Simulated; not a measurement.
Ti(NMeEt)F3 (C₃H₈F₃NTi), relaxed as a triplet with UKS PBE0-D4/def2-SVP, starting from the PBE0-D4/def2-SVP geometry of the neutral singlet. Force threshold 0.02 eV/Å.

At PBE0-D4/def2-SVP a singlet of charge 0 lies 2.00 eV below the triplet, each at its own geometry.

Start:

| atom | x (Å) | y (Å) | z (Å) |
| --- | --- | --- | --- |
| Ti1 | -1.803 | 0.801 | -0.525 |
| N2 | -0.024 | 0.538 | -0.176 |
| C3 | 1.107 | 0.965 | -0.959 |
| C4 | 0.239 | -0.250 | 1.016 |
| C5 | 0.642 | -1.689 | 0.728 |
| H6 | 1.795 | 1.584 | -0.355 |
| H7 | 1.683 | 0.110 | -1.357 |
| H8 | 0.768 | 1.567 | -1.815 |
| H9 | 1.011 | 0.264 | 1.621 |
| H10 | -0.671 | -0.244 | 1.644 |
| H11 | 0.811 | -2.237 | 1.667 |
| H12 | -0.154 | -2.200 | 0.166 |
| H13 | 1.570 | -1.742 | 0.139 |
| F14 | -2.535 | -0.788 | -0.689 |
| F15 | -1.913 | 1.755 | -1.981 |
| F16 | -2.524 | 1.567 | 0.879 |

(1) Estimate the energy that the relaxation releases and the steps that it takes.

(2) Does the start keep its bonding?

(3) Predict the relaxed structure.

Results:

(1) 30.4 kcal/mol, in 18 steps; 2.4 min on 4 threads of Arm Neoverse V2 on a shared host. No frequencies were taken in this run, so the end may be a saddle point.

(2) By distances, no bond broke or formed. The bond that changes most is Ti1–N2, from 1.83 to 2.14 Å (atoms count from 1).

(3) 
```xyz
16

Ti   -2.011    0.674   -0.565
N     0.061    0.539   -0.028
C     1.056    1.185   -0.819
C     0.509   -0.285    1.057
C     0.428   -1.762    0.658
H     1.414    2.084   -0.276
H     1.938    0.537   -0.973
H     0.616    1.500   -1.775
H     1.537   -0.018    1.361
H    -0.163   -0.107    1.915
H     0.693   -2.390    1.520
H    -0.590   -2.010    0.324
H     1.128   -1.985   -0.161
F    -2.462   -1.070   -0.668
F    -1.561    1.283   -2.229
F    -2.590    1.826    0.660
```
Bond lengths: 3 × F–Ti 1.78 to 1.83 Å; 2 × C–N 1.43 Å; 1 × N–Ti 2.14 Å; 1 × C–C 1.53 Å; 8 × C–H 1.10 to 1.11 Å.
